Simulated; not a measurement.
`FC1(F)C[SiH2]1` → `C=C[SiH](F)F`  (isomerisation)

Computed with an electronic-structure code on PBE0-D4/def2-TZVP structures; ΔE is electronic, products minus reactants. CBS: MP2 limit from def2 TZ/QZ plus the TZ coupled-cluster correction, frozen cores. Functionals use def2-TZVPP. One conformer a species, not always the lowest.

```json
{"level": "LDA (SPW92)", "ΔE (kcal/mol)": "-97.2"}
{"level": "BLYP-D4", "ΔE (kcal/mol)": "-112.6"}
{"level": "r2SCAN0-D4", "ΔE (kcal/mol)": "-112.5"}
{"level": "revPBE", "ΔE (kcal/mol)": "-104.5"}
```

Problem. What does CCSD(T)/CBS give? (Best estimate.)

Solution. The calculation gave: -118.8 kcal/mol. The listed levels differ from it by 21.6, 6.2, 6.3, 14.3 kcal/mol.

Largest T1 diagnostic among the species: 0.013.

From BLYP to BHLYP (50 % exact exchange), in def2-TZVPP and without D4, ΔE moves by −6.6 kcal/mol. At CCSD(T), def2-SVP lies +12.7 kcal/mol from the extrapolated value and def2-TZVPP +1.5 kcal/mol.

CCSD(T)/CBS has its own doubt, a few kJ/mol and more with outer-core shells, so smaller differences from it don't rank the levels.

Wall times of runs on species here (9 atoms): BLYP-D4/def2-TZVPP single point (2 runs), 3.1 to 3.3 s each; CCSD(T)/def2-TZVPP single point (2 runs), 3.2 to 3.7 min each. They ran on 2 threads of Arm Neoverse V2 (where recorded). Some hosts were shared, and the program was a development build.
